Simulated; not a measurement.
Exchange energies: the exact (Fock) value of the Kohn-Sham orbitals and density-functional approximations, as 100 (|E| - |E exact|)/|E exact|, negative where the magnitude is too small. Species: Sn2+ [Kr] 4d10 5s2; Ac3+ [Rn]; Hs+ [Rn] 5f14 6d5 7s2; Br2+ [Ar] 3d10 4s2 4p3. Method: non-relativistic Kohn-Sham, exchange-only LDA, spin-polarised, spherical densities, point nucleus; computed with a radial shooting solver on a logarithmic mesh with Libxc functionals. Every spin shell is full or empty, so the densities are truly spherical. Functionals are evaluated on that one density, not self-consistently.

functional           Sn2+      Ac3+       Hs+      Br2+
exact (hartree)  -158.112  -407.764  -560.906  -88.8789
LDA                 -4.84     -3.67     -3.32     -5.55
B88                 +0.05     +0.02     +0.04     +0.13
PBEsol              -2.25     -1.77     -1.59     -2.49
OPTX                +1.25     +1.97     +2.24     +0.93
WC                  -0.84     -0.63     -0.55     -0.92
AM05                -4.50     -3.49     -3.17     -5.09
SOGGA               -2.26     -1.77     -1.60     -2.51
TPSS                -0.27     -0.49     -0.50     -0.04
revTPSS             -0.90     -0.93     -0.88     -0.75

Run times: 4 timed runs behind this took 0.25 to 0.49 s of wall time each, on one thread (processor not recorded).
